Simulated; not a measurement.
The numbers below are computed, except where a source is named.
Species: Ds I. Configuration: [Rn] 5f14 6d9 7p1 (a chosen configuration; the ground configuration is not known).

Level of theory: scalar-relativistic Kohn-Sham, BLYP, spin-polarised, spherical densities, finite nucleus; open shells are filled with parallel spins first (spin-orbit coupling, left out, can overturn this in heavy ions); Fermi nuclear charge, rms radius 6.05 fm (estimated from 0.836 A^(1/3) + 0.57 fm) (a radial shooting solver on a logarithmic mesh with Libxc functionals).

Energy parts (eV):
total: -1215686.05
kinetic: 1583930.12
electron-nucleus: -3217391.38
Hartree: 435753.21
exchange-correlation: -17977.99

Orbitals (lengths in bohr, moments of r in powers of bohr; <r^-3> diverges for s and p1/2; r(max) is where P^2 peaks):
orbital,occ.,eigenvalue (eV),<r^4>,<r^-3>,r(max)
1s up,1,-182933.4,6.989e-08,-,0.005536
1s down,1,-182933.4,6.989e-08,-,0.005536
2s up,1,-36903.25,8.616e-06,-,0.03555
2s down,1,-36903.21,8.616e-06,-,0.03555
2p up,3,-28093.20,0.00001009,106400,0.03264
2p down,3,-28093.17,0.00001009,106400,0.03264
3s up,1,-9834.914,0.0003059,-,0.1026
3s down,1,-9834.901,0.0003059,-,0.1026
3p up,3,-7477.820,0.0004419,27780,0.1106
3p down,3,-7477.806,0.0004419,27780,0.1106
3d up,5,-5988.544,0.0003549,2505,0.09150
3d down,5,-5988.521,0.0003549,2505,0.09150
4s up,1,-2774.318,0.005735,-,0.2274
4s down,1,-2774.290,0.005735,-,0.2274
4p up,3,-2011.018,0.009136,7995,0.2531
4p down,3,-2010.993,0.009135,7995,0.2531
4d up,5,-1444.106,0.01112,678.1,0.2558
4d down,5,-1444.077,0.01112,678.1,0.2558
4f up,7,-909.5892,0.01026,159.0,0.2159
4f down,7,-909.5614,0.01026,159.0,0.2159
5s up,1,-701.8537,0.08443,-,0.4545
5s down,1,-701.7890,0.08443,-,0.4545
5p up,3,-449.2992,0.1526,2248,0.5185
5p down,3,-449.2420,0.1526,2248,0.5186
5d up,5,-244.9746,0.2673,166.8,0.5714
5d down,5,-244.9174,0.2671,166.8,0.5714
5f up,7,-57.8307,0.7555,27.23,0.6396
5f down,7,-57.7195,0.7506,27.27,0.6395
6s up,1,-120.3667,1.583,-,0.9109
6s down,1,-120.1331,1.577,-,0.9105
6p up,3,-55.0803,4.235,418.9,1.109
6p down,3,-54.6595,4.208,421.0,1.108
6d up,5,-7.9653,34.40,15.36,1.491
6d down,4,-7.3761,34.83,15.45,1.488
7p up,1,-2.0827,973.3,20.98,3.472

The highest occupied level is 7p up at -2.083 eV. The spin density at the nucleus is -31.46 e/bohr^3 (1s -0.66, 2s -2.14, 3s 1.05, 4s 1.56, 5s 0.06, 6s -31.34).

Time and hardware: the run behind this took 0.38 s of wall time on one thread (processor not recorded).
